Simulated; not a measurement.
```yaml
crystal:
  periodic: [false, false, false]
  atoms:
    - {symbol: N, position_ang: [-0.892136, 1.435077, 0.289552]}
    - {symbol: C, position_ang: [0.100964, 0.701805, 0.608795]}
    - {symbol: Al, position_ang: [0.497753, -0.993348, -0.317112]}
    - {symbol: F, position_ang: [-0.597531, -1.308503, -1.512750]}
    - {symbol: H, position_ang: [-1.424687, 1.027203, -0.483470]}
    - {symbol: H, position_ang: [0.711118, 1.090558, 1.435428]}
    - {symbol: H, position_ang: [1.665718, -2.020891, -0.066244]}
basis:
  gaussian: {orbitals: cc-pVTZ}
hamiltonian: {xc: {name: B2PLYP}}
output: {forces: true}
```

```sh
$ dft run in.yaml --threads 2 --pin off --events-out ev --progress --plain --max-ram 4352MiB
```

Output, abridged:

```
Functional definition: B2PLYP
986 factors; integrals over basis functions are off by at most 8.8e-4 eV
mean field evaluation 1: about -11875.2373 eV, gradient 5.1e1 eV
mean field evaluation 2: about -11875.3342 eV, gradient 5.1e1 eV
mean field evaluation 4: about -11880.0372 eV, gradient 5.8e0 eV
mean field evaluation 8: about -11880.1212 eV, gradient 5.8e-1 eV
mean field evaluation 16: about -11880.1220 eV, gradient 4.3e-5 eV
mean field -11880.12196199 eV, -436.5864294673 hartree, gradient 3.6e-6 eV, S^2 0.000000; 0 other end points of the search recorded, 0 dependent functions left out
8 core orbitals not correlated: weight in the atoms' cores, before any rotation towards them, 1.000 or more for the frozen orbitals, at most 0.000 for the correlated occupied ones
reference -11880.12211757 eV, -436.5864351848 hartree; 11, 11 occupied and 147, 147 virtual orbitals, 986 factors
second order -22.69801495 eV of doubles, -0.00000000 eV of singles
Total energy: -11886.25058161 eV, -436.8116520841 hartree
Atom 0 at    -0.892136     1.435077     0.289552 Å, force    -0.488768     0.355479    -0.161160 eV/Å
Atom 1 at     0.100964     0.701805     0.608795 Å, force     0.522144    -0.275101     0.250530 eV/Å
Atom 2 at     0.497753    -0.993348    -0.317112 Å, force     0.345337    -0.022159     0.286155 eV/Å
Atom 3 at    -0.597531    -1.308503    -1.512750 Å, force    -0.271744    -0.094528    -0.309127 eV/Å
Atom 4 at    -1.424687     1.027203    -0.483470 Å, force     0.041402     0.010567     0.044315 eV/Å
Atom 5 at     0.711118     1.090558     1.435428 Å, force    -0.083077    -0.034646    -0.098800 eV/Å
Atom 6 at     1.665718    -2.020891    -0.066244 Å, force    -0.065294     0.060388    -0.011913 eV/Å
Dipole moment:     0.309731    -0.218340     0.107150 e Å
```

It took 22 s on 2 threads of an Intel Xeon on a shared host, with 0.52 GiB of host memory at the peak.
